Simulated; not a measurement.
Program: an electronic-structure code.

Input file:

```yaml
crystal:
  periodic: [false, false, false]
  atoms:
    - { symbol: "N", position_ang: [0.554005, -1.428025, -0.127343] }
    - { symbol: C, position_ang: [0.130242, -0.249634, 0.021008] }
    - { symbol: O, position_ang: [0.578159, 0.548138, 1.001854] }
    - { symbol: Te, position_ang: [-1.362616, 0.772541, -1.188405] }
    - { symbol: H, position_ang: [0.141984, -1.933152, -0.911159] }
    - { symbol: H, position_ang: [1.238054, 0.023101, 1.493563] }
    - { symbol: H, position_ang: [-1.218529, 2.198931, -0.335317] }
basis:
  gaussian: { orbitals: def2-SVP }
hamiltonian:
  xc: b3lyp
md:
  timestep: 0.5
  n_steps: 25
  ensemble: nvt_langevin
  temperature: 300.0
  initial_velocities: maxwell_boltzmann
  seed: 772907
  friction: 0.01
  masses: [{ species: "N", mass: 0.0 }]
scf:
  lower_state_search: "off"
```

Run as:

```bash
$ dft run input.yaml --threads 1 --pin off --max-ram 2048MiB --backend cpu --events-out ev --progress --plain --runs-dir out
```

Task: Does this input run?

Result: The program refused the input.

```
Error: invalid value for `md.masses[].mass`: must be finite and > 0; got 0 u
```

Run time: the B3LYP/def2-SVP dynamics run behind this (7 atoms in its input) lasted 0.03 s of wall time on one thread of Arm Neoverse V2. The host was shared with other jobs. The program was a development build.
